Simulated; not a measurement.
## Molecular dynamics of CH$_{3}$BClF

Input:

```yaml
crystal:
  periodic: [false, false, false]
  atoms:
    - { symbol: B, position_ang: [-0.016598, -0.041223, 0.019385] }
    - { symbol: C, position_ang: [-0.000211, -0.013141, 1.577325] }
    - { symbol: H, position_ang: [-0.854333, -0.558414, 1.99318] }
    - { symbol: H, position_ang: [0.925457, -0.424727, 1.988879] }
    - { symbol: H, position_ang: [-0.101737, 1.022399, 1.927513] }
    - { symbol: F, position_ang: [1.052054, -0.353496, -0.69014] }
    - { symbol: Cl, position_ang: [-1.472333, 0.368601, -0.894642] }
basis:
  gaussian: { orbitals: "6-31G*" }
hamiltonian:
  xc: pbe0
  dispersion: d4
md:
  timestep: 0.5
  n_steps: 500
  ensemble: nvt_nose_hoover
  temperature: 500.0
  initial_velocities: maxwell_boltzmann
  seed: 77563
  nose_hoover: { tau: 300.0, chain_length: 3 }
```

Command:

```bash
$ dft run input.yaml --threads 1 --pin off --max-ram 2048MiB --backend cpu --events-out ev --progress --plain --runs-dir out
```

It starts from a relaxed structure.

Output, in part (step lines, the closing report, with atoms numbered from 0):

```
md step     0: t =     0.00 fs  T =   500.0 K  F+E_penalty+E_count = -16995.42339097 eV  E_kin = 0.323150 eV  conserved = -16995.10024097 eV  (24 SCF iters)
[... lines left out ...]
Total energy: -16995.25972247 eV, -624.5642750000 hartree
Atom 0 at    -0.039198    -0.137432     0.030999 Å, force     0.600370     0.864078     0.170993 eV/Å
Atom 1 at     0.005151     0.018234     1.626903 Å, force     0.975795     1.085180    -1.257086 eV/Å
Atom 2 at     0.720352    -0.624671     2.145926 Å, force     0.242878     0.186262    -0.143731 eV/Å
Atom 3 at     0.198033     1.122098     1.866978 Å, force     0.009811    -1.390067    -0.329125 eV/Å
Atom 4 at    -0.949750    -0.180520     2.025795 Å, force    -1.460596    -0.281287     0.613582 eV/Å
Atom 5 at     1.020491    -0.448727    -0.719408 Å, force    -0.537426    -0.161381     0.629908 eV/Å
Atom 6 at    -1.450322     0.430450    -0.902967 Å, force     0.169168    -0.302785     0.315460 eV/Å
Dipole moment:     0.071420    -0.042558     0.366380 e Å
```

The steps, from the saved trajectory:

```json
{"time (fs)": "0", "T (K)": "500", "potential energy less start (eV)": "0.000", "conserved less start (meV/atom)": "0.00"}
{"time (fs)": "8", "T (K)": "116", "potential energy less start (eV)": "0.252", "conserved less start (meV/atom)": "0.50"}
{"time (fs)": "16", "T (K)": "279", "potential energy less start (eV)": "0.144", "conserved less start (meV/atom)": "0.13"}
{"time (fs)": "24", "T (K)": "207", "potential energy less start (eV)": "0.193", "conserved less start (meV/atom)": "0.40"}
{"time (fs)": "32", "T (K)": "368", "potential energy less start (eV)": "0.086", "conserved less start (meV/atom)": "0.02"}
{"time (fs)": "40", "T (K)": "139", "potential energy less start (eV)": "0.238", "conserved less start (meV/atom)": "0.43"}
{"time (fs)": "48", "T (K)": "327", "potential energy less start (eV)": "0.115", "conserved less start (meV/atom)": "0.16"}
{"time (fs)": "56", "T (K)": "256", "potential energy less start (eV)": "0.163", "conserved less start (meV/atom)": "0.36"}
{"time (fs)": "64", "T (K)": "255", "potential energy less start (eV)": "0.162", "conserved less start (meV/atom)": "0.05"}
{"time (fs)": "72", "T (K)": "182", "potential energy less start (eV)": "0.213", "conserved less start (meV/atom)": "0.41"}
{"time (fs)": "80", "T (K)": "402", "potential energy less start (eV)": "0.070", "conserved less start (meV/atom)": "0.14"}
{"time (fs)": "88", "T (K)": "153", "potential energy less start (eV)": "0.235", "conserved less start (meV/atom)": "0.43"}
{"time (fs)": "96", "T (K)": "316", "potential energy less start (eV)": "0.128", "conserved less start (meV/atom)": "0.02"}
{"time (fs)": "104", "T (K)": "189", "potential energy less start (eV)": "0.214", "conserved less start (meV/atom)": "0.43"}
{"time (fs)": "112", "T (K)": "387", "potential energy less start (eV)": "0.085", "conserved less start (meV/atom)": "0.10"}
{"time (fs)": "120", "T (K)": "90", "potential energy less start (eV)": "0.282", "conserved less start (meV/atom)": "0.53"}
{"time (fs)": "128", "T (K)": "406", "potential energy less start (eV)": "0.076", "conserved less start (meV/atom)": "0.03"}
{"time (fs)": "136", "T (K)": "210", "potential energy less start (eV)": "0.208", "conserved less start (meV/atom)": "0.47"}
{"time (fs)": "144", "T (K)": "322", "potential energy less start (eV)": "0.135", "conserved less start (meV/atom)": "0.05"}
{"time (fs)": "152", "T (K)": "125", "potential energy less start (eV)": "0.268", "conserved less start (meV/atom)": "0.54"}
{"time (fs)": "160", "T (K)": "414", "potential energy less start (eV)": "0.080", "conserved less start (meV/atom)": "0.10"}
{"time (fs)": "168", "T (K)": "196", "potential energy less start (eV)": "0.227", "conserved less start (meV/atom)": "0.44"}
{"time (fs)": "176", "T (K)": "322", "potential energy less start (eV)": "0.145", "conserved less start (meV/atom)": "0.07"}
{"time (fs)": "184", "T (K)": "187", "potential energy less start (eV)": "0.238", "conserved less start (meV/atom)": "0.51"}
{"time (fs)": "192", "T (K)": "431", "potential energy less start (eV)": "0.082", "conserved less start (meV/atom)": "0.14"}
{"time (fs)": "200", "T (K)": "132", "potential energy less start (eV)": "0.280", "conserved less start (meV/atom)": "0.40"}
{"time (fs)": "208", "T (K)": "342", "potential energy less start (eV)": "0.145", "conserved less start (meV/atom)": "0.14"}
{"time (fs)": "216", "T (K)": "264", "potential energy less start (eV)": "0.202", "conserved less start (meV/atom)": "0.45"}
{"time (fs)": "224", "T (K)": "389", "potential energy less start (eV)": "0.123", "conserved less start (meV/atom)": "0.17"}
{"time (fs)": "232", "T (K)": "190", "potential energy less start (eV)": "0.258", "conserved less start (meV/atom)": "0.39"}
{"time (fs)": "240", "T (K)": "359", "potential energy less start (eV)": "0.152", "conserved less start (meV/atom)": "0.25"}
{"time (fs)": "248", "T (K)": "301", "potential energy less start (eV)": "0.195", "conserved less start (meV/atom)": "0.38"}
```

The run went to its last step. The conserved energy stayed within 0.55 meV per atom of its start (net change 0.21 meV per atom), so the integration is sound. The mean temperature of the second half is 43 % below the set value. A run of 0.25 ps of so small a system gives no equilibrium averages.

The same pairs are bonded in the first frame and the last. Pairs count as bonded within 1.25 times the sum of covalent radii (0.12 Å more for H–H).

Last frame:

```xyz
7
Properties=species:S:1:pos:R:3
B -0.039 -0.137 0.031
C 0.005 0.018 1.627
H 0.720 -0.625 2.146
H 0.198 1.122 1.867
H -0.950 -0.180 2.026
F 1.020 -0.449 -0.719
Cl -1.450 0.430 -0.903
```

Run time: 17 min on 1 thread of Arm Neoverse V2 (shared host), peak memory 0.12 GiB.
